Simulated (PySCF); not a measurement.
Estimate the missing entries of this data sheet.

Species: C₅H₃ClF₂S.
SMILES: `FC(F)c1ccc(Cl)s1`

Conformer (atom-mapped SMILES and torsion angles): `[F:1][CH:2]([F:3])[c:4]1[cH:5][cH:6][c:7]([Cl:8])[s:9]1`: F1–C2–C4–C5 -59°.

```json
{"property": "point group of the GFN2-xTB geometry", "level": "GFN2-xTB", "value": "Cs"}
{"property": "rotational constants A, B, C of the GFN2-xTB geometry", "level": "GFN2-xTB", "value": "?"}
{"property": "dipole moment", "level": "PBE0/def2-SVPD", "value": "?"}
{"property": "HOMO energy", "level": "PBE0/def2-SVPD", "value": "?"}
{"property": "LUMO energy", "level": "PBE0/def2-SVPD", "value": "-1.45 eV"}
{"property": "lowest singlet excitation", "level": "TDDFT PBE0/def2-SVPD", "value": "?"}
{"property": "lowest triplet excitation (Tamm–Dancoff)", "level": "TDA PBE0/def2-SVPD", "value": "?"}
{"property": "static isotropic polarisability", "level": "PBE0/def2-SVPD", "value": "?"}
{"property": "electronic spatial extent ⟨r²⟩ about the centre of nuclear charge", "level": "PBE0/def2-SVPD", "value": "?"}
```

Gas-phase values; electronic properties from PySCF, density fitting. Geometry: GFN2-xTB, one conformer, isolated molecule.

(1) Give the lowest singlet excitation.

(2) What is the dipole moment?

(3) What is the lowest triplet excitation (Tamm–Dancoff)?

(4) What is the electronic spatial extent ⟨r²⟩ about the centre of nuclear charge?

(5) The rotational constants A, B, C of the GFN2-xTB geometry?

(6) Give the static isotropic polarisability.

(7) The HOMO energy?

Results:

(1) 5.18 eV (239 nm, f = 0.199).

(2) 1.09 D.

(3) 3.39 eV.

(4) 1878 bohr².

(5) 3.502, 0.575, 0.541 GHz.

(6) 90.9 au.

(7) -7.26 eV.

The rotational constants make it an asymmetric top with κ = (2B − A − C)/(A − C) = -0.98, nearer the prolate limit (−1). The vertical singlet–triplet gap S1 − T1 is 1.79 eV (TDDFT singlet less Tamm–Dancoff triplet; S1: HOMO→LUMO, weight 0.96; T1: HOMO→LUMO, weight 0.95). In wavenumbers S1 is 41800 cm⁻¹ (1 eV = 8065.54 cm⁻¹).

For the TDDFT job (PBE0/def2-SVPD), hardware: Arm Neoverse N1, one thread, on a shared host. Cost: 80 s wall.
